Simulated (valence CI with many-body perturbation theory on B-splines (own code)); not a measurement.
Valence orbitals of Ts⁵³⁺

Level of theory: valence CI with perturbative core correlation (CI+MBPT): four valence electrons over a frozen Dirac-Fock core [Kr] 4d10 4f14, radial functions for each j: 11 s, 11 p, 9 d, 7 f, 5 g, 2 h, 1 i, with the one-electron correlation potential Σ1 (screened to all orders), the two-electron term Σ2, the three-electron term Σ3, Breit, model QED; selected single and double excitations, second order for the rest (own B-spline code, finite nucleus).

No measured spectrum was set against this ion. As an estimate, large intervals hold to a few tenths of a per cent, small ones and those within an open d or f shell to about a per cent. The list stops below the first excitations out of the core. Only levels of the ground parity were solved; by the run's estimate the other parity begins above the list, which can be wrong where configurations are misplaced. The start configuration was taken from a lighter ion of the sequence.

These are the spectroscopic orbitals of the CI (the correlating ones are not listed), shaped by the core and the other valence electrons. h is the expectation value of the core's Dirac-Fock operator, without the valence repulsion; Σ1 is computed up to l = 3 at one energy for each symmetry, that of its lowest orbital but kept below the first core excitation, so for empty shells it is not the orbital's own correlation shift; Breit and QED include the response of the core.

```tsv
Orbital	h (hartree)	Σ1 (cm⁻¹)	Breit (cm⁻¹)	QED (cm⁻¹)	⟨r⟩ (bohr)
5s1/2	-112.77	-30004	34659	22632	0.3886
6s1/2	-70.084	-10716	16037	10741	0.6260
7s1/2	-47.922	-5260	8640	5942	0.9189
8s1/2	-34.859	-3041	5279	3654	1.266
5p1/2	-108.19	-31534	52479	5818	0.3893
6p1/2	-67.706	-11258	24520	2766	0.6333
7p1/2	-46.54	-5603	13155	1555	0.9309
8p1/2	-33.987	-3263	8114	963	1.283
5p3/2	-94.127	-20232	19407	5664	0.4510
6p3/2	-60.715	-8258	9645	2860	0.7089
7p3/2	-42.52	-4364	6708	1660	1.021
8p3/2	-31.459	-2629	4232	1051	1.389
5d3/2	-87.176	-19375	17461	-490	0.4547
6d3/2	-57.012	-8335	8926	-228	0.7231
7d3/2	-40.319	-4537	5260	-127	1.045
5d5/2	-84.881	-17472	11843	345	0.4688
6d5/2	-55.816	-7646	6035	198	0.7399
7d5/2	-39.611	-4188	3656	123	1.065
5f5/2	-76.529	-16795	7146	-932	0.4675
6f5/2	-51.458	-7440	3858	-493	0.7515
5f7/2	-75.856	-15779	4066	-485	0.4729
6f7/2	-51.092	-6950	2080	-253	0.7578
5g7/2	-67.936		2380	-305	0.4537
5g9/2	-67.791		623	-155	0.4558
```

Among the shells of the start configuration 5s2 5p2, Σ1 is largest in size for 5p1/2, where it is 0.13 % of h.

Lowest root of each symmetry, sizes in configuration state functions:

```tsv
J	Parity	Roots	Reference	Variational	Second order	Change by selected CI (cm⁻¹)	Change by second order (cm⁻¹)
0	even	1	33	1699	21266	-9167	-9
1	even	1	65	7166	62344	-7721	-7
2	even	1	95	8970	111508	-8204	-10
```

Cost: the calculation behind this took 91 s (wall time) on one thread of Arm Neoverse V1. The host was shared with other jobs.
